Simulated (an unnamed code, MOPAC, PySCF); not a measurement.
Constitutional and geometric isomers with formula C3H6Si. All species are isolated molecules in the gas phase. One relaxed conformer stands for each flexible species; it need not be the lowest. Strings in code marks are SMILES.

Quantity: vertical ionisation energy (energy after one electron is removed minus that of the parent at the parent's geometry), in eV. The restricted reference of `C=C[SiH]=C`, `C1=[SiH]CC1`, `[SiH3]C1=CC1` and `[SiH3]C1C=C1` is unstable towards unrestricted orbitals.

Level 1: B3LYP/6-31G* // PBE-D3(BJ)/def2-TZVP (PySCF)
Level 2: PBE/6-31G* // PBE-D3(BJ)/def2-TZVP (PySCF)
Level 3: minus the HOMO energy of AM1 // PBE-D3(BJ)/def2-TZVP (MOPAC)
Level 4: HF/cc-pVTZ // PBE-D3(BJ)/def2-TZVP (unnamed code)

```
species                             level 1  level 2  level 3  level 4
----------------------------------  -------  -------  -------  -------
`C=C[SiH]=C` (C–C–Si–C torsion 2°)     7.89     7.96     8.72     6.52
`CC#C[SiH3]`                           9.62     9.45    10.42     8.73
`C[SiH]1C=C1`                          9.31     9.17     9.98     8.61
`C1=C[SiH2]C1`                         9.57     9.51     9.90     8.45
`C1=[SiH]CC1`                          7.80     7.84     8.55     6.46
`[SiH3]C1=CC1`                         9.31     9.19     9.85     8.34
`C#C[SiH2]C`                          10.09     9.77    10.78     9.19
`[SiH3]C1C=C1`                         9.00     8.90     9.72     8.13
```
